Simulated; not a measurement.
`C[B]1[CH2][GeH]1[Cl]`. Charge 0, multiplicity 1. The geometry is a stationary point of PBE0-D4/def2-TZVP.

```xyz
11

C     1.310   -0.965   -0.723
B     0.228   -0.393    0.229
C     0.084    0.662    1.233
Ge   -1.656    0.148   -0.116
Cl   -2.089    1.211   -1.952
H     2.306   -0.583   -0.482
H     1.093   -0.748   -1.772
H     1.345   -2.056   -0.634
H     0.862    1.411    1.390
H    -0.702    0.739    1.983
H    -2.780    0.574    0.842
```

Problem. What is the dipole moment at B3LYP/def2-TZVPP? (Best estimate.)

Solution. Computed: 1.68 D, with components (0.53, -0.82, 1.37) D in this frame, pointing from negative to positive charge.

Problem. And with PBE, r2SCAN, ωB97M-V? (Best estimate.)

Solution. The program gave: PBE 1.59 D, r2SCAN 1.73 D, ωB97M-V 1.63 D.

Problem. Give the Mulliken charges with B3LYP, PBE, r2SCAN in def2-TZVPP. (Estimate.)

Solution. Computed: 
```json
{"atom": "C1", "B3LYP": "-0.30", "PBE": "-0.32", "r2SCAN": "-0.22"}
{"atom": "B2", "B3LYP": "0.12", "PBE": "0.06", "r2SCAN": "0.13"}
{"atom": "C3", "B3LYP": "-0.31", "PBE": "-0.25", "r2SCAN": "-0.29"}
{"atom": "Ge4", "B3LYP": "0.23", "PBE": "0.24", "r2SCAN": "0.26"}
{"atom": "Cl5", "B3LYP": "-0.31", "PBE": "-0.29", "r2SCAN": "-0.32"}
{"atom": "H6", "B3LYP": "0.10", "PBE": "0.10", "r2SCAN": "0.06"}
{"atom": "H7", "B3LYP": "0.10", "PBE": "0.11", "r2SCAN": "0.07"}
{"atom": "H8", "B3LYP": "0.10", "PBE": "0.11", "r2SCAN": "0.07"}
{"atom": "H9", "B3LYP": "0.11", "PBE": "0.10", "r2SCAN": "0.09"}
{"atom": "H10", "B3LYP": "0.13", "PBE": "0.13", "r2SCAN": "0.13"}
{"atom": "H11", "B3LYP": "0.03", "PBE": "0.02", "r2SCAN": "0.02"}
```

B3LYP here is the variant with VWN-RPA as its local correlation; programs differ in this.

Wall times of runs on this molecule (11 atoms): PBE0-D4/def2-TZVPP single point, 4.5 s; B97M-V/def2-TZVPP single point, 12 s; wB97M-V/def2-TZVPP single point, 16 s; PBE0-D4/def2-TZVP relaxation, 56 s; PBE0-D4/def2-TZVP vibrational analysis, 3.7 min. They ran on 4 threads of Arm Neoverse V2. The hosts were shared, so the times are rough. The program was a development build.
